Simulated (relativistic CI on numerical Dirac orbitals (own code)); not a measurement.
Calculated levels, Lv⁷⁷⁺

Calculated at this level of theory: Dirac-Coulomb-Breit CI, separate exchange-only KLI orbitals for each configuration, QED by a radiative potential, unscaled Slater integrals (own radial code, finite nucleus).

Configuration list (outside the closed core [Ar] 3d10): 4s2 4p6 4d3, 4s2 4p6 4d2 4f, 4s2 4p5 4d4, 4s2 4p5 4d3 4f, 4s 4p6 4d4, 4s 4p6 4d3 4f, 4s2 4p6 4d 4f 5s, 4s2 4p6 4d2 5s, 4s2 4p6 4d2 5p, 4s2 4p5 4d3 5s, 4s2 4p6 4d2 5d, 4s2 4p6 4d2 5f, 4s2 4p6 4d 5s 5p, 4s2 4p6 4d2 5g, 4s2 4p5 4d3 5p, 4s 4p6 4d2 4f 5s, 4p6 4d4 4f, 4s2 4p6 4d2 6s, 4s 4p6 4d3 5s, 4s2 4p6 4d2 6p, 4s2 4p6 4d2 6f, 4s2 4p6 4d2 7p, 4s2 4p6 4d 4f2, 4s2 4p6 4f3, 4s2 4p5 4d 4f3, 4s 4p6 4d 4f3, 4s2 4p6 4f2 5s, 4s2 4p6 4d 5s2, 4s2 4p6 4f 5s2, 4s2 4p5 4d 4f 5s2, 4s 4p6 4d 4f 5s2, 4s2 4p6 4d 5p2, 4s2 4p6 4f 5p2, 4s2 4p5 4d 4f 5p2, 4s 4p6 4d 4f 5p2, 4s2 4p6 5s 5p2. Double excitations out of closed p, d and f shells are left out; levels of such configurations are missing from the list, as are those of other unlisted configurations, and high levels can miss mixing partners. These lack a partner that the ground configuration has and come out too high: 4s2 4p6 4d2 5p, 4s2 4p5 4d3 5s, 4s2 4p6 4d2 5d, 4s2 4p6 4d2 5f, 4s2 4p6 4d2 5g.

The lowest level is 4s2 4p6 4d3 2D_3/2, with 44 % of that term; Hund's rules for 4s2 4p6 4d3 give 4F with J = 3/2, of which the calculation keeps J, while another term leads.

```csv
No.,Configuration,Term,J,E (Ry),%,Landé g,Lifetime (s),jj configuration (%)
1,4s2 4p6 4d3,2D,3/2,0.0000,44,0.765,,4d3/2^3 (99)
2,4s2 4p6 4d3,4F,5/2,13.4900,76,1.058,1.52e-08,4d3/2^2 4d5/2 (99)
3,4s2 4p6 4d3,4P,3/2,13.7796,37,1.139,1.96e-08,4d3/2^2 4d5/2 (99)
4,4s2 4p6 4d3,2H,9/2,14.0324,51,1.013,,4d3/2^2 4d5/2 (99)
5,4s2 4p6 4d3,2G,7/2,14.0928,50,1.021,6.03e-06,4d3/2^2 4d5/2 (99)
6,4s2 4p6 4d3,4P,1/2,14.1000,54,1.748,5.30e-08,4d3/2^2 4d5/2 (100)
7,4s2 4p6 4d3,2D,5/2,15.4902,55,1.183,2.69e-07,4d3/2^2 4d5/2 (99)
8,4s2 4p5 4d4,2P°,3/2,24.7834,20,1.357,1.83e-11,4p3/2^3 4d3/2^4 (99)
9,4s2 4p6 4d3,4F,7/2,27.4571,75,1.141,9.31e-09,4d3/2 4d5/2^2 (99)
10,4s2 4p6 4d3,4F,9/2,27.7613,46,1.120,1.56e-08,4d3/2 4d5/2^2 (99)
11,4s2 4p6 4d3,4P,3/2,28.0214,39,1.080,8.89e-09,4d3/2 4d5/2^2 (99)
12,4s2 4p6 4d3,4P,5/2,28.1742,50,1.341,1.45e-08,4d3/2 4d5/2^2 (99)
13,4s2 4p6 4d3,2P,1/2,28.1964,54,1.563,1.28e-08,4d3/2 4d5/2^2 (100)
14,4s2 4p6 4d3,2H,11/2,28.2633,100,1.076,4.25e-08,4d3/2 4d5/2^2 (100)
15,4s2 4p6 4d3,2F,7/2,28.7423,71,1.063,3.34e-08,4d3/2 4d5/2^2 (99)
16,4s2 4p6 4d3,2F,5/2,28.8058,47,1.055,2.51e-08,4d3/2 4d5/2^2 (99)
17,4s2 4p6 4d3,2D,3/2,29.9779,86,0.831,2.14e-08,4d3/2 4d5/2^2 (99)
18,4s2 4p5 4d4,4D°,5/2,37.7947,30,1.437,2.05e-11,4p3/2^3 4d3/2^3 4d5/2 (99)
19,4s2 4p5 4d4,4P°,1/2,38.2942,27,1.657,1.14e-11,4p3/2^3 4d3/2^3 4d5/2 (99)
20,4s2 4p5 4d4,2D°,3/2,38.3603,26,1.290,2.37e-11,4p3/2^3 4d3/2^3 4d5/2 (99)
21,4s2 4p5 4d4,2F°,7/2,38.3846,26,1.180,2.51e-11,4p3/2^3 4d3/2^3 4d5/2 (98)
22,4s2 4p5 4d4,4F°,9/2,38.3945,26,1.160,2.50e-11,4p3/2^3 4d3/2^3 4d5/2 (99)
23,4s2 4p5 4d4,2H°,11/2,38.6620,32,1.122,4.74e-11,4p3/2^3 4d3/2^3 4d5/2 (99)
24,4s2 4p5 4d4,2F°,7/2,38.8662,22,1.103,1.46e-11,4p3/2^3 4d3/2^3 4d5/2 (99)
25,4s2 4p5 4d4,2F°,5/2,39.1321,25,1.029,1.22e-11,4p3/2^3 4d3/2^3 4d5/2 (97)
26,4s2 4p5 4d4,4D°,3/2,39.5055,20,1.345,1.31e-11,4p3/2^3 4d3/2^3 4d5/2 (98)
27,4s2 4p5 4d4,4D°,5/2,39.5744,21,1.175,6.32e-12,4p3/2^3 4d3/2^3 4d5/2 (94)
28,4s2 4p5 4d4,2G°,9/2,39.7510,33,1.101,3.84e-11,4p3/2^3 4d3/2^3 4d5/2 (99)
29,4s2 4p5 4d4,2F°,5/2,39.8994,24,0.922,1.42e-12,4p3/2^3 4d3/2^3 4d5/2 (71)
30,4s2 4p5 4d4,2F°,7/2,39.9766,26,1.123,2.41e-11,4p3/2^3 4d3/2^3 4d5/2 (99)
31,4s2 4p5 4d4,2D°,3/2,40.3347,25,0.831,9.24e-13,4p3/2^3 4d3/2^3 4d5/2 (62)
32,4s2 4p6 4d2 4f,2P°,1/2,40.4034,22,0.752,6.66e-13,4p3/2^3 4d3/2^3 4d5/2 (55)
33,4s2 4p6 4d2 4f,4H°,7/2,41.2866,44,0.814,6.60e-11,4d3/2^2 4f5/2 (99)
34,4s2 4p6 4d2 4f,4I°,9/2,41.3778,56,0.812,5.54e-11,4d3/2^2 4f5/2 (99)
35,4s2 4p6 4d3,2G,9/2,41.7603,45,1.177,8.49e-09,4d5/2^3 (99)
36,4s2 4p6 4d3,2P,3/2,42.5032,47,1.176,8.31e-09,4d5/2^3 (99)
37,4s2 4p6 4d3,2D,5/2,43.0602,56,1.178,7.85e-09,4d5/2^3 (99)
38,4s2 4p6 4d2 4f,2F°,5/2,43.2660,44,0.839,5.28e-11,4d3/2^2 4f5/2 (99)
39,4s2 4p6 4d2 4f,2P°,1/2,43.3166,27,0.718,1.45e-13,4d3/2^2 4f5/2 (55)
40,4s2 4p6 4d2 4f,2D°,3/2,45.6678,28,0.812,7.92e-14,4d3/2^2 4f5/2 (62)
41,4s2 4p6 4d2 4f,2F°,5/2,46.0861,26,0.833,6.88e-14,4d3/2^2 4f5/2 (64)
42,4s2 4p6 4d2 4f,2F°,7/2,46.6768,28,1.073,1.63e-12,4d3/2^2 4f7/2 (95)
43,4s2 4p6 4d2 4f,4I°,11/2,46.9717,28,1.008,2.08e-12,4d3/2^2 4f7/2 (95)
44,4s2 4p6 4d2 4f,2D°,5/2,46.9990,26,1.164,1.06e-12,4d3/2^2 4f7/2 (92)
45,4s2 4p6 4d2 4f,4H°,9/2,47.0532,30,1.030,1.95e-12,4d3/2^2 4f7/2 (94)
46,4s2 4p6 4d2 4f,4P°,3/2,47.1412,27,1.442,1.47e-12,4d3/2^2 4f7/2 (93)
47,4s2 4p6 4d2 4f,2F°,7/2,48.5453,35,1.129,1.92e-12,4d3/2^2 4f7/2 (93)
48,4s2 4p5 4d4,6D°,7/2,51.4077,28,1.379,1.10e-11,4p3/2^3 4d3/2^2 4d5/2^2 (97)
49,4s2 4p5 4d4,6D°,9/2,51.4909,25,1.235,3.41e-11,4p3/2^3 4d3/2^2 4d5/2^2 (98)
50,4s2 4p5 4d4,4P°,1/2,51.7921,34,1.599,3.34e-11,4p3/2^3 4d3/2^2 4d5/2^2 (99)
51,4s2 4p5 4d4,4G°,11/2,51.8879,36,1.182,2.81e-11,4p3/2^3 4d3/2^2 4d5/2^2 (99)
52,4s2 4p5 4d4,4F°,3/2,51.8953,26,1.306,6.56e-12,4p3/2^3 4d3/2^2 4d5/2^2 (98)
53,4s2 4p5 4d4,6P°,5/2,52.0183,24,1.362,2.83e-11,4p3/2^3 4d3/2^2 4d5/2^2 (99)
54,4s2 4p5 4d4,4I°,13/2,52.1737,45,1.139,3.70e-11,4p3/2^3 4d3/2^2 4d5/2^2 (99)
55,4s2 4p5 4d4,4F°,7/2,52.2184,21,1.067,6.61e-12,4p3/2^3 4d3/2^2 4d5/2^2 (98)
56,4s2 4p5 4d4,4G°,11/2,52.3443,30,1.141,6.00e-11,4p3/2^3 4d3/2^2 4d5/2^2 (99)
57,4s2 4p5 4d4,2K°,15/2,52.4028,57,1.109,1.71e-05,4p3/2^3 4d3/2^2 4d5/2^2 (100)
58,4s2 4p5 4d4,2G°,9/2,52.4439,31,1.147,1.89e-11,4p3/2^3 4d3/2^2 4d5/2^2 (98)
59,4s2 4p5 4d4,4F°,7/2,52.4939,27,1.221,6.33e-12,4p3/2^3 4d3/2^2 4d5/2^2 (96)
60,4s2 4p5 4d4,4F°,5/2,52.5455,22,1.077,2.43e-11,4p3/2^3 4d3/2^2 4d5/2^2 (98)
61,4s2 4p5 4d4,4D°,5/2,52.6956,27,1.222,2.58e-12,4p3/2^3 4d3/2^2 4d5/2^2 (95)
62,4s2 4p5 4d4,2H°,9/2,52.6988,39,1.067,6.22e-12,4p3/2^3 4d3/2^2 4d5/2^2 (97)
63,4s2 4p5 4d4,4P°,3/2,52.7053,26,1.413,5.00e-12,4p3/2^3 4d3/2^2 4d5/2^2 (97)
64,4s2 4p5 4d4,4D°,7/2,52.9166,27,1.136,2.33e-12,4p3/2^3 4d3/2^2 4d5/2^2 (92)
65,4s2 4p5 4d4,2I°,13/2,53.0097,57,1.082,5.16e-11,4p3/2^3 4d3/2^2 4d5/2^2 (99)
66,4s2 4p5 4d4,2H°,11/2,53.0207,51,1.072,2.21e-12,4p3/2^3 4d3/2^2 4d5/2^2 (91)
67,4s2 4p5 4d4,2G°,9/2,53.0310,36,1.112,2.94e-12,4p3/2^3 4d3/2^2 4d5/2^2 (94)
68,4s2 4p5 4d4,2F°,5/2,53.0326,30,1.017,2.07e-12,4p3/2^3 4d3/2^2 4d5/2^2 (95)
69,4s2 4p5 4d4,2D°,3/2,53.3160,42,0.818,3.61e-12,4p3/2^3 4d3/2^2 4d5/2^2 (97)
70,4s2 4p5 4d4,4G°,7/2,53.3809,26,1.102,1.54e-12,4p3/2^3 4d3/2^2 4d5/2^2 (80)
```

Energies count from the lowest computed level; ° marks odd parity; lifetimes are radiative, by E1, M1, E2, M2, E3 decay to levels of this space only; some are left blank where a channel outside the calculation adds to the decay or the decay crosses a small, uncertain gap. Filled j subshells are mostly left out of the jj labels.

The mean weight of the leading LS term, summed over parents, in these 70 levels is 38 %, and that of the leading jj configuration (from the same eigenvectors) 95 %, so jj coupling describes them better and the LS labels are nominal.

At this charge energies of transitions that change n are usually good to better than 1 %, and those within a shell (Δn = 0) to a few per cent.

LS names give the leading component of a level, which can be under half, so a name can repeat, a term be missing and a line seem to break the LS rules.

Run time: the calculation behind this took 21 s of wall time on one thread of Arm Neoverse N1. The host was shared, so the time is rough.
